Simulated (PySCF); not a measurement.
**ThS2 at several levels of theory**

Computed with PySCF 2.14.0 (density fitting, no spin-orbit coupling) at the geometry relaxed with BP86:

```xyz
3
ThS2 (singlet)
Th    0.7719   -0.0046    0.0000
S    -0.6015    0.0036    1.9892
S    -0.6015    0.0036   -1.9892
```

```json
{"level": "BP86", "basis": "Th Stuttgart RSC 1997 with ECP60, S def2-SVP", "state": "singlet", "HOMO (eV)": "-5.27", "gap (eV)": "1.66", "charge on Th1 (e)": "0.35", "population of f-type functions on Th1 (core shells left out)": "0.84", "dipole about the centre of mass (D)": "7.49", "largest force component (eV/Å)": "0.01"}
{"level": "CAM-B3LYP", "basis": "the same", "state": "singlet", "HOMO (eV)": "-7.29", "gap (eV)": "4.96", "charge on Th1 (e)": "0.38", "population of f-type functions on Th1 (core shells left out)": "0.79", "dipole about the centre of mass (D)": "8.63", "largest force component (eV/Å)": "0.49"}
{"level": "BP86", "basis": "Th Stuttgart RSC 1997 with ECP60, S def2-TZVP", "state": "singlet", "HOMO (eV)": "-5.28", "gap (eV)": "1.64", "charge on Th1 (e)": "0.89", "population of f-type functions on Th1 (core shells left out)": "0.72", "dipole about the centre of mass (D)": "7.55", "largest force component (eV/Å)": "0.12"}
{"level": "BP86", "basis": "Th cc-pVDZ-X2C, S x2c-SVPall", "state": "singlet", "HOMO (eV)": "-5.23", "gap (eV)": "1.63", "charge on Th1 (e)": "0.38", "population of f-type functions on Th1 (core shells left out)": "0.80", "dipole about the centre of mass (D)": "7.50", "largest force component (eV/Å)": "0.11"}
```

Charges are Mulliken's, which hang on the basis. The relaxation used the grid (50, 194), these runs (75, 302) or, all-electron (x2c bases, spin-free X2C Hamiltonian), (99, 590).

(1) A further run in the first row's basis gives HOMO (eV) -5.63, gap (eV) 2.43, charge on Th1 (e) 0.51, population of f-type functions on Th1 (core shells left out) 0.78, dipole about the centre of mass (D) 8.15, largest force component (eV/Å) 0.21. Which level was it?
A. HF
B. TPSS
C. TPSSh

Answers

(1) C. The others give HOMO -5.23 eV (TPSS); -8.35 eV (HF).

Cost: 7 timed runs behind this (inputs of 3 atoms) took 3.7 to 40 s of wall time each (median 7.4 s), on 2 threads of Arm Neoverse V2. The hosts were shared with other jobs.
